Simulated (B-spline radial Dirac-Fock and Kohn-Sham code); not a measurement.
## Internal conversion coefficients of No at 65.3 keV

Z = 102 (nobelium), transition energy 65.3 keV. Level of theory: a Dirac-Hartree-Slater potential of the neutral atom with a Latter tail (no hole, which puts coefficients of high multipoles low close above an edge), finite nucleus with surface currents; a radial B-spline solver. The K shell is not open to conversion at this energy. Subshells that would emit electrons below 1 keV are left out.

| subshell | electron energy (keV) | E1 | E3 | M1 | M3 | M4 |
| --- | --- | --- | --- | --- | --- | --- |
| L1 | 36.02 | 0.112 | 107 | 29.9 | 5980 | 46200 |
| L2 | 36.87 | 0.135 | 3270 | 4.33 | 480 | 4130 |
| L3 | 43.42 | 0.121 | 1910 | 0.110 | 22300 | 589000 |
| M1 | 57.65 | 0.0283 | 49.0 | 7.36 | 2510 | 31100 |
| M2 | 58.06 | 0.0287 | 1170 | 1.20 | 243 | 3150 |
| M3 | 59.61 | 0.0280 | 640 | 0.0306 | 7810 | 265000 |
| M4 | 60.26 | 0.00446 | 53.5 | 0.00324 | 119 | 4760 |
| M5 | 60.56 | 0.00484 | 91.7 | 0.00159 | 149 | 37800 |
| total |  | 0.496 | 8090 | 46.2 | 44000 | 1.13e+06 |

Question: For a pure M4 transition, what fraction of decays emits a photon?

Answer: 1/(1 + α) = 8.87e-07 with the total α = 1.13e+06; the total includes the outer subshells that are not listed.

Values without a named source are computed, but for edge energies of neutral atoms, which are taken from tables.
